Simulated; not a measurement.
Geometry (Å), basis def2-TZVP:
```xyz
2

Al     0.00000     0.00000    -0.11871
H      0.00000     0.00000     1.54323
```

Output of a run of the program:

```
WARN dft: RAYON_NUM_THREADS=1 ignored (pool sized by the plan → 1); use --threads N
Functional definition: r2SCAN
integrals: 0.01 GiB planned
303 factors; their error is unknown
mean field: 0.08 GiB planned
mean field evaluation 1: about -6610.2671 eV, gradient 1.1e1 eV
mean field evaluation 2: about -6610.5104 eV, gradient 6.8e0 eV
mean field evaluation 4: about -6610.7776 eV, gradient 1.7e-1 eV
mean field evaluation 8: about -6610.7736 eV, gradient 6.2e-4 eV
mean field -6610.77362163 eV, -242.9414496515 hartree, gradient 4.2e-6 eV, S^2 0.000000; 0 other end points of the search recorded, 0 dependent functions left out
the calculation of the forces begins
reference -6610.77363021 eV, -242.9414499670 hartree; 7, 7 occupied and 36, 36 virtual orbitals, 303 factors
relax step   1: F+E_penalty+E_count = -6610.77362163 eV  Δ(F+E_penalty+E_count) = +0.000e0 eV  max|allowed force component| = 3.578e-3 eV/Å  Δτ_max = 0.0000 Å  (23 SCF iters, accepted)
these checks for a lower state are left out or cut short: starts, cluster_reference, orbital_swaps, neighbouring_geometries, increment
integrals: 0.01 GiB planned
303 factors; their error is unknown
mean field: 0.08 GiB planned
mean field evaluation 16: about -6610.7736 eV, gradient 1.3e-5 eV
mean field -6610.77362228 eV, -242.9414496753 hartree, gradient 1.4e-5 eV, S^2 0.000000; 0 other end points of the search recorded, 0 dependent functions left out
the calculation of the forces begins
reference -6610.77363086 eV, -242.9414499909 hartree; 7, 7 occupied and 36, 36 virtual orbitals, 303 factors
relax step   2: F+E_penalty+E_count = -6610.77362228 eV  Δ(F+E_penalty+E_count) = -6.493e-7 eV  max|allowed force component| = 4.813e-4 eV/Å  Δτ_max = 0.0002 Å  (17 SCF iters, accepted)
integrals: 0.01 GiB planned
303 factors; their error is unknown
mean field: 0.08 GiB planned
mean field evaluation 32: about -6610.7736 eV, gradient 1.5e-5 eV
mean field -6610.77362228 eV, -242.9414496753 hartree, gradient 1.5e-5 eV, S^2 0.000000; 1 other end points of the search recorded, 0 dependent functions left out
the calculation of the forces begins
reference -6610.77363086 eV, -242.9414499909 hartree; 7, 7 occupied and 36, 36 virtual orbitals, 303 factors
Total energy: -6610.77363086 eV, -242.9414499909 hartree
Atom 0 at    -0.000000    -0.000000    -0.118870 Å, force     0.000000     0.000000    -0.000481 eV/Å
Atom 1 at     0.000000     0.000000     1.543388 Å, force    -0.000000    -0.000000     0.000481 eV/Å
Dipole moment:     0.000000    -0.000000    -0.007057 e Å
```

Question: Write an input that produces this run.

Answer: Several could match; the one computed here: 
Input:
```yaml
crystal:
  periodic: [false, false, false]
  atoms:
    - {symbol: Al, position_ang: [-0.00000000, -0.00000000, -0.11870982]}
    - {symbol: H, position_ang: [0.00000000, 0.00000000, 1.54322771]}
basis:
  gaussian:
    orbitals: def2-TZVP
hamiltonian:
  xc: {name: r2SCAN}
relax: {f_tol: 0.003, max_steps: 100}
```
